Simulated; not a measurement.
Mo+, 41 electrons, occupied as [Kr] 4d4.75 4f0.25 (fractional occupations, a model configuration).

Method: Dirac Kohn-Sham, LDA (Slater exchange, Perdew-Zunger correlation), spin-unpolarised, spherical densities, finite nucleus; open shells fill j = l - 1/2 first; Fermi nuclear charge, rms radius 4.4091 fm; computed with a radial shooting solver on a logarithmic mesh with Libxc functionals.

Energy parts (hartree):
total: -4044.60359
kinetic: 4192.61844
electron-nucleus: -9763.52113
Hartree: 1645.50449
exchange-correlation: -119.20539

Orbitals (lengths in bohr, moments of r in powers of bohr):
| orbital | occ. | eigenvalue (hartree) | <r> | <r^2> |
|---|---|---|---|---|
| 1s1/2 | 2 | -727.4079 | 0.03520 | 0.001672 |
| 2s1/2 | 2 | -103.0150 | 0.1536 | 0.02785 |
| 2p1/2 | 2 | -94.86322 | 0.1308 | 0.02101 |
| 2p3/2 | 4 | -90.95376 | 0.1354 | 0.02238 |
| 3s1/2 | 2 | -17.78076 | 0.4295 | 0.2115 |
| 3p1/2 | 2 | -14.67614 | 0.4239 | 0.2094 |
| 3p3/2 | 4 | -14.03183 | 0.4345 | 0.2198 |
| 3d3/2 | 4 | -8.52037 | 0.4135 | 0.2059 |
| 3d5/2 | 6 | -8.39827 | 0.4170 | 0.2092 |
| 4s1/2 | 2 | -2.68864 | 1.106 | 1.390 |
| 4p1/2 | 2 | -1.80364 | 1.215 | 1.695 |
| 4p3/2 | 4 | -1.71079 | 1.246 | 1.785 |
| 4d3/2 | 4 | -0.45948 | 1.840 | 4.120 |
| 4d5/2 | 0.75 | -0.45123 | 1.861 | 4.214 |
| 4f5/2 | 0.25 | -0.06356 | 11.76 | 152.8 |
| 4f7/2 | 0 | -0.06356 | 11.76 | 152.8 |
| 5s1/2 | 0 | -0.41693 | 3.141 | 11.16 |
| 5p1/2 | 0 | -0.26438 | 3.904 | 17.39 |
| 5p3/2 | 0 | -0.25651 | 3.998 | 18.24 |
| 5d3/2 | 0 | -0.10733 | 7.897 | 71.18 |
| 5d5/2 | 0 | -0.10690 | 7.944 | 71.99 |
| 5f5/2 | 0 | -0.03376 | 19.17 | 424.1 |
| 5f7/2 | 0 | -0.03376 | 19.17 | 424.1 |

The highest occupied level is 4f5/2 at -1.730 eV. The configuration is held as typed, so some empty levels lie below it. The electron density at the nucleus is 9.045e+04 e/bohr^3. The density falls to 0.001 e/bohr^3 at r = 3.90 bohr.

The calculation behind this took 0.19 s of wall time on one thread (processor not recorded).
